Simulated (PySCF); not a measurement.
Isomers of C7H7F3.

All values: PBE0/pcSseg-1 (PySCF) at GFN2-xTB geometries, gas phase, one conformer each.

Problem. Rank by HOMO–LUMO gap, highest first.
A. `[CH2:1]=[CH:2]/[CH:3]=[CH:4]\[C:5](=[CH2:6])[C:7]([F:8])([F:9])[F:10]` with C1–C2–C3–C4 180°, C3–C4–C5–C6 179°
B. `[CH2:1]=[C:2]([CH3:3])[C@:4]1([CH:5]([F:6])[F:7])[CH:8]=[C:9]1[F:10]` with C1–C2–C4–C5 13°, C2–C4–C5–F6 166°
C. `[CH3:1][C@@:2]1([F:3])[CH:4]=[CH:5][CH:6]=[C:7]1[CH:8]([F:9])[F:10]` with C6–C7–C8–F9 -12°
D. `[CH2:1]=[CH:2][C@@:3]([F:4])([C:5]#[C:6][CH3:7])[CH:8]([F:9])[F:10]` with C1–C2–C3–F4 -1°, C2–C3–C8–F9 -70°

Solution. D (7.65 eV), B (7.21 eV), C (5.25 eV), A (4.85 eV).

Problem. Rank by HOMO energy, lowest first.
A. `[CH2:1]=[CH:2]/[CH:3]=[CH:4]\[C:5](=[CH2:6])[C:7]([F:8])([F:9])[F:10]` with C1–C2–C3–C4 180°, C3–C4–C5–C6 179°
B. `[CH2:1]=[CH:2][C@@:3]([F:4])([C:5]#[C:6][CH3:7])[CH:8]([F:9])[F:10]` with C1–C2–C3–F4 -1°, C2–C3–C8–F9 -70°
C. `[CH3:1][C@@:2]1([F:3])[CH:4]=[CH:5][CH:6]=[C:7]1[CH:8]([F:9])[F:10]` with C6–C7–C8–F9 -12°
D. `[CH2:1]=[C:2]([CH3:3])[C@:4]1([CH:5]([F:6])[F:7])[CH:8]=[C:9]1[F:10]` with C1–C2–C4–C5 13°, C2–C4–C5–F6 166°

Solution. B (-7.81 eV), D (-7.43 eV), C (-7.07 eV), A (-6.69 eV).

All values together:

```json
{"SMILES": "C=C/C=C\\C(=C)C(F)(F)F", "μ (D)": "2.17", "HOMO (eV)": "-6.69", "LUMO (eV)": "-1.84", "lowest IAO charge (e)": "-0.293 (C)", "highest IAO charge (e)": "+0.798 (C)", "lowest Hirshfeld charge (e)": "-0.083 (C/F)", "highest Hirshfeld charge (e)": "+0.265 (C)"}
{"SMILES": "C=C(C)[C@]1(C(F)F)C=C1F", "μ (D)": "2.05", "HOMO (eV)": "-7.43", "LUMO (eV)": "-0.22", "lowest IAO charge (e)": "-0.425 (C)", "highest IAO charge (e)": "+0.429 (C)", "lowest Hirshfeld charge (e)": "-0.122 (C)", "highest Hirshfeld charge (e)": "+0.137 (C)"}
{"SMILES": "C=C[C@@](F)(C#CC)C(F)F", "μ (D)": "2.65", "HOMO (eV)": "-7.81", "LUMO (eV)": "-0.16", "lowest IAO charge (e)": "-0.440 (C)", "highest IAO charge (e)": "+0.441 (C)", "lowest Hirshfeld charge (e)": "-0.099 (F)", "highest Hirshfeld charge (e)": "+0.140 (C)"}
{"SMILES": "C[C@@]1(F)C=CC=C1C(F)F", "μ (D)": "2.34", "HOMO (eV)": "-7.07", "LUMO (eV)": "-1.83", "lowest IAO charge (e)": "-0.428 (C)", "highest IAO charge (e)": "+0.439 (C)", "lowest Hirshfeld charge (e)": "-0.128 (C)", "highest Hirshfeld charge (e)": "+0.145 (C)"}
```

Conformers: `[CH2:1]=[CH:2]/[CH:3]=[CH:4]\[C:5](=[CH2:6])[C:7]([F:8])([F:9])[F:10]` with C1–C2–C3–C4 180°, C3–C4–C5–C6 179°; `[CH2:1]=[C:2]([CH3:3])[C@:4]1([CH:5]([F:6])[F:7])[CH:8]=[C:9]1[F:10]` with C1–C2–C4–C5 13°, C2–C4–C5–F6 166°; `[CH2:1]=[CH:2][C@@:3]([F:4])([C:5]#[C:6][CH3:7])[CH:8]([F:9])[F:10]` with C1–C2–C3–F4 -1°, C2–C3–C8–F9 -70°; `[CH3:1][C@@:2]1([F:3])[CH:4]=[CH:5][CH:6]=[C:7]1[CH:8]([F:9])[F:10]` with C6–C7–C8–F9 -12°.

Time and hardware: 4 timed runs behind this (PBE0/pcSseg-1 NMR shielding; inputs of 17 atoms) needed 28 to 81 s of wall time each, on one thread of various Arm Neoverse processors. The hosts were shared with other jobs, which can slow a run.
